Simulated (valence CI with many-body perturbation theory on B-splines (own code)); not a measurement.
Results of a calculation; reference values are marked as such.
## Hyperfine factors and g values of Cn41+

Method: valence CI with perturbative core correlation (CI+MBPT): three valence electrons over a frozen Dirac-Fock core [Xe] 4f14, a basis of 7 s, 7 p, 8 d, 6 f, 4 g, 1 h functions for each j, with the one-electron correlation potential Σ1, the two-electron term Σ2, the three-electron term Σ3, Breit, model QED; selected CI, second order for the rest, scaled by the run's own slope (own B-spline code, finite nucleus).

The last digits are not significant, and no measured levels were compared; by estimate large intervals hold to a few tenths of a per cent, small ones and those within an open d or f shell to about a per cent. The list stops below the first excitations out of the core. The start configuration was taken from a lighter ion of the sequence.

A/g_I is the dipole constant over the nuclear g factor μ/I (μ in nuclear magnetons, uniformly magnetised nucleus), B/Q the quadrupole constant per barn. Both hold the static response of the core; the bare values leave it out. Large factors of s and p1/2 electrons are usually good to 5 to 10 %; those of open d and f shells near neutrality can be off by tens of per cent, and small factors of p3/2, d and f electrons come from cancelling terms and can be off by a factor of two or in sign, in half-filled shells by more. B is blank for J = 1/2, where it vanishes, and for nearly pure S terms. Energies count from the lowest level.

Levels are named by their leading jj configuration (3d3/2^4 stands for four electrons in 3d with j = 3/2), which in mixed levels can hold well under half, so a name can repeat and another be missing. Letters in brackets count levels of one name in rising energy.

| Level | E (cm⁻¹) | g | A/g_I (MHz) | A/g_I bare | B/Q (MHz/b) | B/Q bare |
| --- | --- | --- | --- | --- | --- | --- |
| (5d3/2^3) J=3/2 | 0 | 0.756 | 40100 | 39700 | -33900 | -31600 |
| (5d3/2^2 5d5/2) J=5/2 [a] | 305140 | 1.064 | 19700 | 21800 | -18900 | -17900 |
| (5d3/2^2 5d5/2) J=3/2 | 318630 | 1.160 | 14100 | 17200 | -3740 | -3380 |
| (5d3/2^2 5d5/2) J=1/2 | 333400 | 1.783 | -28400 | -20500 |  |  |
| (5d3/2^2 5d5/2) J=9/2 | 333430 | 1.028 | 23000 | 25200 | 32200 | 28600 |
| (5d3/2^2 5d5/2) J=7/2 | 334030 | 1.035 | 22300 | 24400 | 13300 | 11700 |
| (5d3/2^2 5d5/2) J=5/2 [b] | 395590 | 1.209 | 10900 | 14500 | 53800 | 48900 |
| (5d3/2 5d5/2^2) J=7/2 [a] | 633510 | 1.142 | 14000 | 16600 | -7850 | -7500 |
| (5d3/2 5d5/2^2) J=9/2 | 648230 | 1.134 | 15500 | 18300 | 5400 | 4160 |
| (5d3/2 5d5/2^2) J=3/2 [a] | 657820 | 1.102 | 18300 | 21000 | -29200 | -26700 |
| (5d3/2 5d5/2^2) J=1/2 | 665700 | 1.545 | -15900 | -11000 |  |  |
| (5d3/2 5d5/2^2) J=5/2 [a] | 666370 | 1.337 | -193 | 3620 | 32500 | 29600 |
| (5d3/2 5d5/2^2) J=11/2 | 673130 | 1.087 | 18500 | 20900 | 62600 | 57300 |
| (5d3/2 5d5/2^2) J=7/2 [b] | 693350 | 1.080 | 19500 | 22000 | 14000 | 13300 |
| (5d3/2 5d5/2^2) J=5/2 [b] | 693760 | 1.076 | 20300 | 23000 | -11800 | -10800 |
| (5d3/2 5d5/2^2) J=3/2 [b] | 746050 | 0.854 | 35800 | 36900 | 42600 | 39200 |
| (5d5/2^3) J=9/2 | 976470 | 1.179 | 11400 | 14200 | 2160 | 2040 |
| (5d5/2^3) J=3/2 | 1008400 | 1.173 | 11600 | 14300 | 803 | 753 |
| (5d5/2^3) J=5/2 | 1034700 | 1.180 | 11300 | 14200 | 1900 | 1800 |

Time and hardware: the run behind this took 52 s on one thread of Intel Xeon at 2.3 GHz. The host was shared with other jobs.
